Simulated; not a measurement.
All-electron atom: Pr3+ in [Kr] 4d10 4f2 5s1.5 5p6 5f0.5 (fractional occupations, a model configuration).

Calculated with a radial shooting solver on a logarithmic mesh with Libxc functionals: non-relativistic Kohn-Sham, BLYP, spin-polarised, spherical densities, point nucleus; open shells are filled with parallel spins first (spin-orbit coupling, left out, can overturn this in heavy ions); relativity is left out, which matters for an element this heavy.

Energy parts (hartree):
part                       energy
total                  -8921.9262
kinetic                 8919.4366
electron-nucleus      -21069.2060
Hartree                 3435.8234
exchange-correlation    -207.9801

Orbitals (lengths in bohr, moments of r in powers of bohr):
\begin{tabular}{lrrrr}
orbital & occ. & eigenvalue (hartree) & <r> & <r^2> \\ \hline
1s up & 1 & -1460.185 & 0.02573 & 0.0008853 \\
1s down & 1 & -1460.184 & 0.02573 & 0.0008853 \\
2s up & 1 & -228.9260 & 0.1101 & 0.01422 \\
2s down & 1 & -228.9244 & 0.1101 & 0.01422 \\
2p up & 3 & -216.8260 & 0.09351 & 0.01061 \\
2p down & 3 & -216.8247 & 0.09351 & 0.01061 \\
3s up & 1 & -50.31312 & 0.2875 & 0.09420 \\
3s down & 1 & -50.28505 & 0.2874 & 0.09414 \\
3p up & 3 & -45.05284 & 0.2773 & 0.08893 \\
3p down & 3 & -45.02688 & 0.2772 & 0.08887 \\
3d up & 5 & -35.24907 & 0.2483 & 0.07248 \\
3d down & 5 & -35.22968 & 0.2481 & 0.07240 \\
4s up & 1 & -10.92183 & 0.6526 & 0.4800 \\
4s down & 1 & -10.85612 & 0.6525 & 0.4799 \\
4p up & 3 & -8.94244 & 0.6714 & 0.5120 \\
4p down & 3 & -8.87671 & 0.6713 & 0.5118 \\
4d up & 5 & -5.45983 & 0.7202 & 0.6005 \\
4d down & 5 & -5.39399 & 0.7202 & 0.6006 \\
5s up & 1 & -2.39078 & 1.521 & 2.588 \\
5s down & 0.5 & -2.34391 & 1.530 & 2.621 \\
5p up & 3 & -1.82911 & 1.678 & 3.166 \\
5p down & 3 & -1.78874 & 1.692 & 3.222 \\
4f up & 2 & -1.38772 & 0.9463 & 1.127 \\
4f down & 0 & -1.32466 & 0.9550 & 1.153 \\
5d up & 0 & -0.99701 & 2.204 & 5.539 \\
5d down & 0 & -0.97225 & 2.237 & 5.701 \\
6s up & 0 & -0.81181 & 3.389 & 12.75 \\
6s down & 0 & -0.79971 & 3.391 & 12.76 \\
5f up & 0.5 & -0.40866 & 4.335 & 21.30 \\
\end{tabular}

The highest occupied level is 5f up at -11.120 eV. The configuration is held as typed, so some empty levels lie below it. Summed over all electrons, <r^2> = 47.54 bohr^2, which gives a Langevin (diamagnetic) susceptibility term of -37.7 x 10^-6 cm^3/mol. The electron density at the nucleus is 1.457e+05 e/bohr^3. Spin moment in Bohr magnetons: 3.

Timing: the calculation behind this took 0.24 s on one thread (processor not recorded).
